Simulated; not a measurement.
`C[S][Ti]([Cl])([Cl])[Cl]` → `[CH2]` (triplet) + `[SH][Ti]([Cl])([Cl])[Cl]` at 500 K and 1 bar (formal loss of a carbene).

Calculated with an electronic-structure code (gas phase, PBE0-D4/def2-TZVP geometries, no zero-point term in ΔE). CCSD(T)/CBS adds triple-zeta CCSD(T) − MP2 to the extrapolated MP2 energy (def2 sets, frozen cores). This one scheme is used for every species. Triplets are unrestricted, without spin–orbit coupling. For Ti outer-core shells are correlated without core-valence functions, which leaves a few kJ/mol of doubt a bond. Scalar relativity is left out up to krypton. One conformer a species, not always the lowest.

```json
{"species": "`C[S][Ti]([Cl])([Cl])[Cl]`", "CCSD(T)/CBS energy (Eh)": "-2666.12638", "H − E (kJ/mol)": "170.5", "S (J/(mol·K))": "507.5"}
{"species": "`[CH2]` (triplet)", "CCSD(T)/CBS energy (Eh)": "-39.09499", "H − E (kJ/mol)": "62.7", "S (J/(mol·K))": "213.9"}
{"species": "`[SH][Ti]([Cl])([Cl])[Cl]`", "CCSD(T)/CBS energy (Eh)": "-2626.86635", "H − E (kJ/mol)": "81.8", "S (J/(mol·K))": "449.4"}
```

H − E and S are ideal-gas, rigid-rotor, harmonic terms from PBE0-D4/def2-TZVP, for one conformer and one mirror image of each species, with the whole ground term of open shells counted as degenerate. 1 Eh = 2625.50 kJ/mol, R = 8.31446 J/(mol·K).

Task: By hand: ΔE, ΔH, ΔS and ΔG.

Result: ΔE = (-39.09499) + (-2626.86635) − (-2666.12638) = 0.16504 Eh = 433.3 kJ/mol. Δ(H − E) = 62.7 + 81.8 − 170.5 = -26.0, so ΔH = 407.3 kJ/mol. ΔS = 213.9 + 449.4 − 507.5 = 155.8 J/(mol·K). ΔG = 407.3 − 500 × (155.8)/1000 = 329.4 kJ/mol.

Task: By hand: the equilibrium constant, and the temperature at which ΔG would vanish if ΔH and ΔS stayed fixed.

Result: log₁₀ K = −ΔG/(RT ln 10) = -34.4. ΔG = 0 at ΔH/ΔS = 2614 K, far beyond where these terms or the molecules hold.

The number of gas molecules changes by +1, which sets the sign of ΔS. A doubt of 5 kJ/mol in ΔE shifts log₁₀ K by 0.5 here. Other conformers and mirror images would add mixing entropy, several J/(mol·K) or more a flexible species. Modes under 60 cm⁻¹, often nearly free rotors, make the harmonic entropy too high. A triplet takes part, so the spin changes. These are equilibria of isolated gas molecules and say nothing of rates. Largest T1 diagnostic: 0.026 (customary marks: 0.02 for closed shells, 0.045 for open ones).

Wall-clock times of runs on species here (3 to 9 atoms): PBE0-D4/def2-TZVP relaxation (3 runs), 2.4 to 44 s each; PBE0-D4/def2-TZVP vibrational analysis (3 runs), 1.9 s to 3.7 min each. They ran on 2 to 8 threads of AMD EPYC 7R13 or Arm Neoverse V2 (where recorded). Some hosts were shared, so the times are rough. The program was a development build.
